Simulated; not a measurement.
Basis sets compared for Mn(C5H4F)2 (C₁₀H₈F₂Mn). Total charge 0; sextet. Geometry r2SCAN-D4/def2-SVP. The program on 8 threads of Arm Neoverse N1 on a shared host; times are rough, and most runs start from earlier orbitals.

```
atom   x (Å)   y (Å)   z (Å)
 Mn1   0.390  -0.465  -0.295
  C2   0.515   0.623   1.957
  F3  -0.552   0.822   2.738
  C4   1.282  -0.563   1.935
  C5   2.291  -0.373   0.933
  C6   2.106   0.924   0.358
  C7   0.984   1.541   0.989
  H8   1.147  -1.430   2.583
  H9   3.115  -1.057   0.720
 H10   2.743   1.383  -0.400
 H11   0.547   2.515   0.768
 C12  -1.673   0.733  -1.067
 F13  -1.890   2.036  -0.861
 C14  -0.967   0.202  -2.170
 C15  -0.926  -1.219  -1.978
 C16  -1.599  -1.520  -0.752
 C17  -2.054  -0.296  -0.175
 H18  -0.569   0.769  -3.012
 H19  -0.538  -1.948  -2.692
 H20  -1.780  -2.520  -0.352
 H21  -2.573  -0.159   0.774
```

The 6-31G sets use Cartesian d functions. The order of the spin states hangs on the level: the doublet lies 0.97 eV below the sextet at PBE-D4/def2-TZVP, but 6.01 eV above it at HF/STO-3G. The doublet is doubtful at HF/STO-3G (⟨S²⟩ 1.92, where a pure state has 0.75).

Binding counts from free atoms (Mn sextet, C triplet, F doublet, H doublet) in the same basis, without a counterpoise term.

```csv
level,functions,energy (Eh),HOMO (eV),LUMO (eV),binding per atom (eV),wall time
HF/STO-3G,86,-1712.4310,-5.27,7.05,4.01,2.2 s
HF/6-31G,153,-1731.6805,-7.96,1.63,3.20,6 s
PBE-D4/def2-SVP,239,-1735.0913,-3.99,-2.97,5.12,9.5 s
PBE0-D4/def2-SVP,239,-1735.1545,-5.50,-1.29,4.98,14 s
```

Question: Estimate the rows for PBE-D4/def2-TZVP (with forces), PBE0-D4/def2-TZVP (with forces).

Answer: 
```tsv
level	functions	energy (Eh)	HOMO (eV)	LUMO (eV)	binding per atom (eV)	wall time
PBE-D4/def2-TZVP (with forces)	465	-1735.8972	-4.06	-3.13	–	22 s
PBE0-D4/def2-TZVP (with forces)	465	-1735.9528	-5.48	-1.40	4.89	68 s
```
